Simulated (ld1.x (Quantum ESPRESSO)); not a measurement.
## Logarithmic derivatives: Mg, PAW

Mg (Z = 12), PAW, made with ld1.x (Quantum ESPRESSO) 7.5 (PBE, non-relativistic). Core [He] 2s2, reference 2p6 3s1 3p0 (charge +1). Waves: 3s (bound): rcut 2.48, rcutus 2.76 bohr; 3s channel at -0.2 Ry: rcut 2.48, rcutus 2.76 bohr; 2p (bound): rcut 1.58, rcutus 2.06 bohr; 3p (bound, empty): rcut 1.58, rcutus 2.06 bohr; 3d channel at 0.3 Ry: rcut 2.00, rcutus 2.40 bohr; 3d channel at 1.15 Ry: rcut 2.00, rcutus 2.40 bohr. Local part: all-electron potential smoothed inside 2.62 bohr (lloc = -1). Core correction: Bessel-smoothed model core inside 1.55 bohr. Augmentation charge: BESSEL, radius 1.72 bohr.

The phase is arctan(r·u′/u) with u = r·R(r), unwrapped; energies in Ry, scanned from -6 to 5 Ry. A pole is an energy at which the radial function vanishes at the test radius. The pseudo phase is shifted by a multiple of π to meet the all-electron one at the reference energy, and phase errors are pseudo minus all-electron; the curves can meet again beyond the range given. Levels narrower than the energy grid can be missing from the lists of poles. n/a: not evaluated, since a narrow level or a reset projector energy made the automatic matching unsafe.

Q: For each channel, where are the poles, and over which energies does the pseudopotential scatter like the atom?

A:

| channel | radius (bohr) | reference energy (Ry) | poles, all-electron | poles, pseudo | unbroken range about the reference energy with phases within 0.05 rad | phase error 1 Ry above the reference energy (rad) |
| --- | --- | --- | --- | --- | --- | --- |
| s | 2.99 | -0.83 | 0.13 | 0.13, 3.99 | below 1.9 | -0.000 |
| p | 2.99 | -0.52 | 0.80 | 0.83 | n/a | n/a |
| d | 2.99 | 0.30 | 1.43 | 1.43 | below 3.1 | +0.000 |

Phases in the d channel:

| E (Ry) | all-electron | pseudo |
| --- | --- | --- |
| -6.00 | 1.431 | 1.431 |
| -5.74 | 1.427 | 1.427 |
| -5.48 | 1.424 | 1.424 |
| -5.22 | 1.420 | 1.420 |
| -4.96 | 1.416 | 1.416 |
| -4.70 | 1.411 | 1.411 |
| -4.44 | 1.406 | 1.406 |
| -4.18 | 1.401 | 1.401 |
| -3.92 | 1.395 | 1.395 |
| -3.66 | 1.388 | 1.388 |
| -3.40 | 1.381 | 1.381 |
| -3.14 | 1.372 | 1.372 |
| -2.88 | 1.362 | 1.363 |
| -2.62 | 1.351 | 1.351 |
| -2.36 | 1.338 | 1.338 |
| -2.10 | 1.322 | 1.322 |
| -1.84 | 1.303 | 1.303 |
| -1.58 | 1.279 | 1.279 |
| -1.32 | 1.247 | 1.247 |
| -1.06 | 1.203 | 1.203 |
| -0.80 | 1.139 | 1.139 |
| -0.54 | 1.036 | 1.036 |
| -0.28 | 0.841 | 0.841 |
| -0.02 | 0.399 | 0.399 |
| 0.24 | -0.444 | -0.444 |
| 0.50 | -1.048 | -1.048 |
| 0.76 | -1.311 | -1.311 |
| 1.02 | -1.446 | -1.446 |
| 1.28 | -1.532 | -1.532 |
| 1.54 | -1.596 | -1.596 |
| 1.80 | -1.652 | -1.652 |
| 2.06 | -1.710 | -1.709 |
| 2.32 | -1.778 | -1.777 |
| 2.58 | -1.875 | -1.872 |
| 2.84 | -2.046 | -2.037 |
| 3.10 | -2.446 | -2.410 |
| 3.36 | -3.389 | -3.297 |
| 3.62 | -4.091 | -4.037 |
| 3.88 | -4.354 | -4.324 |
| 4.14 | -4.478 | -4.456 |
| 4.40 | -4.550 | -4.532 |
| 4.66 | -4.598 | -4.582 |
| 4.92 | -4.634 | -4.618 |

Time and hardware: the calculation behind this needed 1.4 s of wall time on one thread (processor not recorded).
